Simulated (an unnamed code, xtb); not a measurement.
Two isomers of C4H3F5

Structure a is `FC(F)(F)[C@@H]1CC1(F)F`, a singlet and structure b is `FC(F)=CCC(F)(F)F`, a singlet. Both are isolated molecules in the gas phase, relaxed with PBE-D3(BJ)/def2-SVP, each in the lowest conformer that the search found.

Q: Which of the two would you expect CCSD(T)/def2-SVP + ΔMP2/def2-TZVPP electronic energies to favour?

A: Structure b; the calculation gives E(b) − E(a) = −11.3 kcal/mol.

Level by level:

```tsv
level	geometry	E(b) − E(a) (kcal/mol)	departure from the last row (kcal/mol)	job, with rough time for the two
GFN2-xTB	GFN2-xTB	−3.6	+7.7	optimisation
HF/STO-3G	GFN2-xTB	−4.9	+6.4	single point, 0.4 s
r2SCAN-D4/def2-SVP	GFN2-xTB	−8.4	+3.0	single point, 4.1 s
PBE-D3(BJ)/def2-SVP	PBE-D3(BJ)/def2-SVP	−8.6	+2.8	optimisation, 20 s
HF/def2-SVP	PBE-D3(BJ)/def2-SVP	−10.2	+1.1	part of the CCSD(T) run
MP2/def2-SVP	PBE-D3(BJ)/def2-SVP	−8.7	+2.7	part of the CCSD(T) run
CCSD(T)/def2-SVP	PBE-D3(BJ)/def2-SVP	−9.9	+1.4	single point
CCSD(T)/def2-SVP + ΔMP2/def2-TZVPP	PBE-D3(BJ)/def2-SVP	−11.3		single point, 2 min
```

As drawn, b has 1 C=C in place of 2 C–C. Structure a has a 3-membered ring, b no ring.

None of the levels shown reverses the order. The largest departure from CCSD(T)/def2-SVP + ΔMP2/def2-TZVPP is that of GFN2-xTB, 7.7 kcal/mol. The last row adds to CCSD(T) the change of the MP2 difference between the two basis sets, here −1.4 kcal/mol.

With thermal terms from frequencies at re-optimised GFN2-xTB minima (ideal gas, soft modes damped towards free rotors, one conformer each, 298.15 K, 1 atm): on the last row, ΔE + ΔZPE = −11.6, ΔH = −11.2, ΔG = −12.4 kcal/mol.

The correlated steps freeze 9 core orbitals. Mirror images aren't counted in ΔG. Programs: unnamed code, xtb 6.7.1; the last row on 4 threads of Arm Neoverse V1 on a shared host.

Wall time of the runs with 12 atoms in the input: unnamed code (10 runs), 0.2 to 53 s each. They ran on 4 threads of Arm Neoverse V1. Each time covers all that its run computed. The machines were shared with other jobs. The unnamed code was a development build.
